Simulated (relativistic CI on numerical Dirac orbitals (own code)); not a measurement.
Energy levels of At XXXII

Method of calculation: Dirac-Coulomb-Breit CI, separate exchange-only KLI orbitals for each configuration, a model potential for QED, unscaled Slater integrals (own radial code, finite nucleus).

Configurations in the expansion (outside the closed core [Ar] 3d10): 4s2.4p6.4d10.4f8, 4s2.4p6.4d10.4f7.5s, 4s2.4p6.4d9.4f9, 4s2.4p6.4d10.4f6.5s2, 4s2.4p6.4d10.4f7.5p, 4s2.4p5.4d10.4f9, 4s.4p6.4d10.4f9, 4s2.4p6.4d10.4f7.6s, 4p6.4d10.4f10, 4s2.4p6.4d10.4f7.7s, 4s.4p6.4d10.4f7.5s2, 4s.4p6.4d10.4f8.5s. Levels of other configurations are missing.

The lowest level is 4s2.4p6.4d10.4f8 7F_6, with 55 % of that term; Hund's rules for 4s2.4p6.4d10.4f8 give 7F with J = 6, in agreement.

```csv
No.,Configuration,Term,J,E (eV),%,Landé g,jj configuration (%)
1,4s2.4p6.4d10.4f8,7F,6,0.0000,55,1.392,4f7/2^2 (49)
2,4s2.4p6.4d10.4f8,5D,4,2.0226,33,1.374,4f7/2^2 (62)
3,4s2.4p6.4d10.4f8,7F,5,4.0187,70,1.426,4f5/2^5 4f7/2^3 (61)
4,4s2.4p6.4d10.4f8,7F,2,4.8403,35,1.400,4f7/2^2 (48)
5,4s2.4p6.4d10.4f8,7F,3,5.4812,55,1.418,4f5/2^5 4f7/2^3 (65)
6,4s2.4p6.4d10.4f8,7F,0,6.8033,50,,4f5/2^4 4f7/2^4 (36)
7,4s2.4p6.4d10.4f8,7F,1,6.9601,58,1.425,4f5/2^5 4f7/2^3 (57)
8,4s2.4p6.4d10.4f8,7F,6,7.5103,22,1.105,4f7/2^2 (44)
9,4s2.4p6.4d10.4f8,7F,4,9.4819,38,1.173,4f5/2^5 4f7/2^3 (30)
10,4s2.4p6.4d10.4f8,5L,10,10.1214,53,1.133,4f5/2^5 4f7/2^3 (83)
11,4s2.4p6.4d10.4f8,5H,7,10.7171,24,1.105,4f5/2^5 4f7/2^3 (92)
12,4s2.4p6.4d10.4f8,5D,4,10.9272,42,1.315,4f5/2^4 4f7/2^4 (55)
13,4s2.4p6.4d10.4f8,5H,5,11.5958,28,1.114,4f5/2^5 4f7/2^3 (74)
14,4s2.4p6.4d10.4f8,3K,8,11.8633,27,1.103,4f5/2^5 4f7/2^3 (81)
15,4s2.4p6.4d10.4f8,5L,9,12.3068,47,1.121,4f5/2^5 4f7/2^3 (66)
16,4s2.4p6.4d10.4f8,7F,2,12.3229,45,1.363,4f5/2^4 4f7/2^4 (48)
17,4s2.4p6.4d10.4f8,5G,3,12.4120,33,0.902,4f5/2^5 4f7/2^3 (72)
18,4s2.4p6.4d10.4f8,5H,6,12.9999,19,1.036,4f5/2^5 4f7/2^3 (62)
19,4s2.4p6.4d10.4f8,5G,2,13.5167,54,0.601,4f5/2^5 4f7/2^3 (62)
20,4s2.4p6.4d10.4f8,5G,5,13.6915,24,1.177,4f5/2^5 4f7/2^3 (88)
21,4s2.4p6.4d10.4f8,3H,6,14.3546,25,1.089,4f5/2^4 4f7/2^4 (48)
22,4s2.4p6.4d10.4f8,5I,7,14.5257,27,1.091,4f5/2^5 4f7/2^3 (70)
23,4s2.4p6.4d10.4f8,1S,0,15.0204,36,,4f5/2^4 4f7/2^4 (40)
24,4s2.4p6.4d10.4f8,3G,5,15.2799,25,1.178,4f5/2^5 4f7/2^3 (53)
25,4s2.4p6.4d10.4f8,5F,4,15.2968,31,1.218,4f5/2^5 4f7/2^3 (46)
26,4s2.4p6.4d10.4f8,5D,3,15.5449,33,1.338,4f5/2^5 4f7/2^3 (62)
27,4s2.4p6.4d10.4f8,5H,7,15.9302,38,1.107,4f5/2^4 4f7/2^4 (85)
28,4s2.4p6.4d10.4f8,5P,2,16.2157,30,1.543,4f5/2^5 4f7/2^3 (69)
29,4s2.4p6.4d10.4f8,3H,4,16.5732,32,0.868,4f5/2^5 4f7/2^3 (59)
30,4s2.4p6.4d10.4f8,5L,8,16.6606,40,1.119,4f5/2^4 4f7/2^4 (72)
31,4s2.4p6.4d10.4f8,5G,6,16.9446,39,1.211,4f5/2^5 4f7/2^3 (56)
32,4s2.4p6.4d10.4f8,5K,8,17.2071,41,1.111,4f5/2^5 4f7/2^3 (54)
33,4s2.4p6.4d10.4f8,3O,10,17.2468,30,1.032,4f5/2^4 4f7/2^4 (81)
34,4s2.4p6.4d10.4f8,5F,2,17.3589,29,1.122,4f5/2^4 4f7/2^4 (48)
35,4s2.4p6.4d10.4f8,5F,1,17.3860,44,0.564,4f5/2^5 4f7/2^3 (51)
36,4s2.4p6.4d10.4f8,5L,9,17.4278,35,1.126,4f5/2^4 4f7/2^4 (65)
37,4s2.4p6.4d10.4f8,5G,4,17.6611,30,0.990,4f5/2^4 4f7/2^4 (72)
38,4s2.4p6.4d10.4f8,3I,5,17.9752,17,1.021,4f5/2^5 4f7/2^3 (51)
39,4s2.4p6.4d10.4f8,5H,6,18.0885,46,1.106,4f5/2^4 4f7/2^4 (73)
40,4s2.4p6.4d10.4f8,3D,3,18.3027,24,1.318,4f5/2^5 4f7/2^3 (45)
41,4s2.4p6.4d10.4f8,5I,5,18.4877,28,1.060,4f5/2^4 4f7/2^4 (81)
42,4s2.4p6.4d10.4f8,5H,3,18.8524,32,1.059,4f5/2^4 4f7/2^4 (57)
43,4s2.4p6.4d10.4f8,5D,3,19.0610,30,1.042,4f5/2^3 4f7/2^5 (47)
44,4s2.4p6.4d10.4f8,5D,4,19.2793,24,1.144,4f5/2^4 4f7/2^4 (63)
45,4s2.4p6.4d10.4f8,3O,12,19.3132,73,1.057,4f5/2^4 4f7/2^4 (97)
46,4s2.4p6.4d10.4f8,3O,11,19.4324,53,1.043,4f5/2^4 4f7/2^4 (99)
47,4s2.4p6.4d10.4f8,5K,6,19.7262,25,0.980,4f5/2^4 4f7/2^4 (59)
48,4s2.4p6.4d10.4f8,5I,7,19.8099,35,1.155,4f5/2^4 4f7/2^4 (55)
49,4s2.4p6.4d10.4f8,3M,8,20.0027,31,1.027,4f5/2^4 4f7/2^4 (85)
50,4s2.4p6.4d10.4f8,5D,1,20.1925,31,1.425,4f5/2^4 4f7/2^4 (45)
51,4s2.4p6.4d10.4f8,3N,9,20.1962,31,1.033,4f5/2^4 4f7/2^4 (88)
52,4s2.4p6.4d10.4f8,5I,6,20.3066,32,1.095,4f5/2^4 4f7/2^4 (69)
53,4s2.4p6.4d10.4f8,5I,5,20.5291,30,0.995,4f5/2^4 4f7/2^4 (76)
54,4s2.4p6.4d10.4f8,5D,0,20.8137,50,,4f5/2^4 4f7/2^4 (44)
55,4s2.4p6.4d10.4f8,5G,3,20.8302,25,1.159,4f5/2^4 4f7/2^4 (59)
56,4s2.4p6.4d10.4f8,5G,2,20.9032,16,1.096,4f5/2^4 4f7/2^4 (68)
57,4s2.4p6.4d10.4f8,5H,7,21.1120,21,1.098,4f5/2^4 4f7/2^4 (61)
58,4s2.4p6.4d10.4f8,5D,1,21.2252,47,1.541,4f5/2^4 4f7/2^4 (46)
59,4s2.4p6.4d10.4f8,3F,3,21.3971,37,1.045,4f5/2^5 4f7/2^3 (65)
60,4s2.4p6.4d10.4f8,5G,4,21.5257,32,1.134,4f5/2^4 4f7/2^4 (83)
61,4s2.4p6.4d10.4f8,3M,10,21.5363,67,1.067,4f5/2^4 4f7/2^4 (96)
62,4s2.4p6.4d10.4f8,5K,6,21.9797,20,1.020,4f5/2^4 4f7/2^4 (46)
63,4s2.4p6.4d10.4f8,3P,2,22.0175,21,1.209,4f5/2^4 4f7/2^4 (58)
64,4s2.4p6.4d10.4f8,5H,4,22.1274,22,1.038,4f5/2^4 4f7/2^4 (67)
65,4s2.4p6.4d10.4f8,5K,7,22.2103,31,1.079,4f5/2^4 4f7/2^4 (65)
66,4s2.4p6.4d10.4f8,3D,1,22.3576,39,1.167,4f5/2^4 4f7/2^4 (46)
67,4s2.4p6.4d10.4f8,3K,8,22.7724,49,1.050,4f5/2^4 4f7/2^4 (95)
68,4s2.4p6.4d10.4f8,5H,5,22.8264,23,1.048,4f5/2^4 4f7/2^4 (64)
69,4s2.4p6.4d10.4f8,3M,9,22.9051,42,1.043,4f5/2^4 4f7/2^4 (77)
70,4s2.4p6.4d10.4f8,3H,5,23.2513,31,1.059,4f5/2^4 4f7/2^4 (71)
```

Energies count from the lowest computed level. Filled j subshells are mostly left out of the jj labels.

The mean weight of the leading LS term, summed over parents, in these 70 levels is 36 %, and that of the leading jj configuration (from the same eigenvectors) 64 %, so jj coupling describes them better and the LS labels are nominal.

At this charge energies of transitions that change n are usually good to better than 1 %, and those within a shell (Δn = 0) to a few per cent. Terms inside the open d or f shell come out 10 to 20 % too wide with unscaled integrals.

LS names give the leading component of a level, which can be under half, so a name can repeat, a term be missing and a line seem to break the LS rules.

The run behind this took 8.1 s of wall time on one thread (processor not recorded).
